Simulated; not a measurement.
The mendelevium ion Md2+, configuration [Rn] 5f13.

Calculated with a radial shooting solver on a logarithmic mesh with Libxc functionals: scalar-relativistic Kohn-Sham, PBE, spin-unpolarised, spherical densities, finite nucleus; Fermi nuclear charge, rms radius 5.89 fm (estimated from 0.836 A^(1/3) + 0.57 fm); hard spherical wall at 20 bohr.

Energy parts (hartree):
part                       energy
total                 -35607.6931
kinetic                43749.0293
electron-nucleus      -91826.1787
Hartree                13030.0373
exchange-correlation    -560.5810

Orbitals (lengths in bohr, moments of r in powers of bohr):
orbital  occ.  eigenvalue (hartree)   <1/r>      <r>
1s          2             -5373.654   146.7  0.01181
2s          2             -1043.104   34.66  0.04950
2p          6             -834.6468   27.27  0.04751
3s          2             -271.3165   12.64   0.1281
3p          6             -214.6491   10.60   0.1346
3d         10             -172.3915   9.713   0.1231
4s          2             -73.04874   5.542   0.2748
4p          6             -54.61135   4.740   0.3003
4d         10             -38.50651   4.273   0.3102
4f         14             -22.32417   3.933   0.2995
5s          2             -17.21576   2.571   0.5561
5p          6             -11.28673   2.176   0.6321
5d         10              -5.74964   1.829   0.7294
6s          2              -2.81910   1.081    1.229
6p          6              -1.47772  0.8200    1.573
5f         13              -0.74738   1.250    1.077
7s          0              -0.58493  0.3925    3.178
6d          0              -0.47643  0.4766    2.642
7p          0              -0.36994  0.2959    4.207

The highest occupied level is 5f at -20.337 eV. Summed over all electrons, <r^2> = 51.90 bohr^2, which gives a Langevin (diamagnetic) susceptibility term of -41.1 x 10^-6 cm^3/mol. The pressure on the wall is 1.35e-16 GPa. The electron density at the nucleus is 1.496e+07 e/bohr^3 (large components only).

The run behind this took 0.18 s of wall time on one thread (processor not recorded).
